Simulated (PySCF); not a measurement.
**Th⁵⁰⁺: ionisation energy**

Th⁵⁰⁺ [Kr] 4d4 [4d3/2^4, M_J = 0] → Th⁵¹⁺ [Kr] 4d3 [4d3/2^3, M_J = 3/2], as a difference of total energies. Calculation: PySCF 2.14, in an uncontracted even-tempered set (16 s from 7.4 bohr⁻², ratio 2.8; 14 p from 9.6 bohr⁻², ratio 2.8; 9 d from 9.6 bohr⁻², ratio 2.8; 3 f from 37 bohr⁻², ratio 3); the two-component X2C-1e Hamiltonian. Correlated levels: [Ar] 3d10 frozen; the 90 highest virtual spinors dropped. "Screened" scales the spin-orbit matrix elements by Boettger's factors to mimic the two-electron term; Breit and QED terms are absent.

```tsv
method	ionisation energy (eV)
GHF (spin-free)	2839.9
GMP2 (spin-free)	2839.8
GHF (screened spin-orbit)	2865.9
GMP2 (screened spin-orbit)	2866.4
```

Breit and QED terms and the two-electron picture change are absent.

The spin-free rows relax to the high-spin LS determinant and lack the spin-orbit shift.

The labels give the starting determinants; with spin-orbit coupling the two ends relaxed to ⟨J²⟩ = 0.00, ⟨L²⟩ = 2.60, ⟨S²⟩ = 2.60 and ⟨J²⟩ = 3.76, ⟨L²⟩ = 7.65, ⟨S²⟩ = 2.20.

For comparison: 2864 ± 4 eV (theoretical estimate listed by NIST; NIST Atomic Spectra Database, ionization energies).
